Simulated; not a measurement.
The gradient vanishes at this geometry of [AsH3]+.

```xyz
4

As     0.0000     0.0000     0.0000
H     -0.7380     0.0000     1.2782
H     -0.7380     0.0000    -1.2782
H      1.4759     0.0000     0.0000
```
Charge +1, spin multiplicity 2.

**Question.** A frequency calculation with frozen-core MP2/def2-TZVP, unrestricted follows. What does it show?

**Answer.** First-order saddle, 636i cm⁻¹. Vibrational wavenumbers (cm⁻¹): 636i, 927, 927, 2421, 2494, 2494. The lowest imaginary mode moves mainly H2, H3, H4. Stepping along it and relaxing lowers the energy by 3.51 kcal/mol: the bonds are kept, in a shape that is pyramidal, angles summing to 338° (that point against this one: another conformation or arrangement), and the point group is then C3v (minimum). At the final point <S²> of the reference = 0.76.
